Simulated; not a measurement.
Species: the uranium ion U2+. Configuration: [Rn] 5f2 7p2 (not the ground configuration).

Method: scalar-relativistic Kohn-Sham, SCAN, spin-unpolarised, spherical densities, finite nucleus; meta-GGA in the generalised Kohn-Sham scheme; Fermi nuclear charge, rms radius 5.8571 fm; computed with a radial shooting solver on a logarithmic mesh with Libxc functionals.

Energy parts (hartree):
part                       energy
total                 -27964.3779
kinetic                32843.8995
electron-nucleus      -70666.9742
Hartree                10331.0443
exchange-correlation    -472.3475

Orbitals (lengths in bohr, moments of r in powers of bohr):
orbital  occ.  eigenvalue (hartree)   <1/r>
1s          2             -4265.483   122.6
2s          2             -799.6548   28.92
2p          6             -664.7865   24.16
3s          2             -203.1781   10.67
3p          6             -165.5722   9.325
3d         10             -132.7535   8.643
4s          2             -52.75173   4.648
4p          6             -40.41782   4.097
4d         10             -27.91591   3.699
4f         14             -14.71388   3.352
5s          2             -12.42876   2.088
5p          6              -8.62377   1.808
5d         10              -4.56499   1.503
5f          2              -0.92745  0.9778
6s          2              -2.60187  0.9057
6p          6              -1.64435  0.7422
7p          2              -0.47665  0.2987

The highest occupied level is 7p at -12.970 eV. The electron density at the nucleus is 6.763e+06 e/bohr^3 (large components only). Summed over all electrons, <r^2> = 85.81 bohr^2, which gives a Langevin (diamagnetic) susceptibility term of -68 x 10^-6 cm^3/mol. The density falls to 0.001 e/bohr^3 at r = 5.32 bohr.

Cost: the calculation behind this took 0.18 s (wall time) on one thread (processor not recorded).
